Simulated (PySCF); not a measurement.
# Structure elucidation problem

The spectra below were simulated for a compound C7H14SSi.

¹H NMR (400 MHz, computed): δ 4.48 (s, 3H), 2.61 (m, 1H), 2.42 (m, 1H), 2.42 (m, 1H), 2.16 (m, 1H), 1.87 (m, 1H), 1.68 (m, 1H), 1.61 (m, 1H), 1.42 (m, 1H), 1.41 (m, 1H), 1.39 (m, 1H), 1.39 (m, 1H).

¹³C{¹H} NMR (computed): δ 51.5 (CH), 43.3 (CH), 35.9 (CH2), 35.4 (CH2), 34.7 (CH), 34.6 (CH2), 27.0 (CH2).

- coordinates at the PBE0-D3(BJ)/def2-SVP level
- shieldings: GIAO PBE0/pcSseg-1
- run in PySCF 2.14.0 with density-fitted response routines
- a single conformation, non-relativistic, one averaged value for each set of equivalent atoms, isolated molecule

References, each an isolated molecule treated in the same way: ¹H, ¹³C vs TMS.

Question: Which candidate is it?
A. [SiH3]S[C@@H]1C[C@H]2CCC[C@H]21
B. [SiH3]S[C@H]1C[C@H]2C[C@H](C2)C1
C. [SiH3]S[C@@H]1CC12CCCC2
D. C#C[SiH2]SCC(C)(C)C

Answer: A. 

Rings plus π bonds: 2. 7 carbon signals for 7 carbons: no two carbons are equivalent. Carbon types of the structure: 3 × CH, 4 × CH2, leaving 3 H on heteroatoms. δC 51.5, 34.7: sp3 CH in a ring; saturated and bonded to C and H only. δC 43.3: sp3 CH bonded to S. δC 35.9, 35.4, 34.6, 27.0: sp3 CH2 in a ring; a saturated carbon with 2 carbon neighbours and no heteroatom attached. δH 4.48: hydrogen on a silicon bonded to S. δH 2.61, 2.42: hydrogen on an sp3 CH in a ring.

The others: [SiH3]S[C@H]1C[C@H]2C[C@H](C2)C1 would give 5 carbon signals, not 7; C#C[SiH2]SCC(C)(C)C would give 5 carbon signals, not 7; [SiH3]S[C@@H]1CC12CCCC2 has carbons computed at 40.3, 32.0, 30.7, 29.4, 28.2, 27.8, 19.6, with a different DEPT pattern.

Shifts are as computed. Against solution values, carbons near 30 ppm lie about +2 ppm off and those near 130 ppm about +5 ppm. Of 1313 compounds with measured shifts, 239 miss one by over three times the rms of a fit or turn the order of signals round; such compounds aren't used in these exercises. Multiplicities follow the n + 1 count of equivalent neighbours, as no J values were calculated; m marks all less simple cases, F and P coupling included.

Cost: 4 timed runs behind this (PBE0/pcSseg-1 NMR shielding; inputs of 23 atoms) took 44 s to 1.8 min of wall time each, on one thread of various Arm Neoverse processors. The hosts were shared with other jobs, which can slow a run.
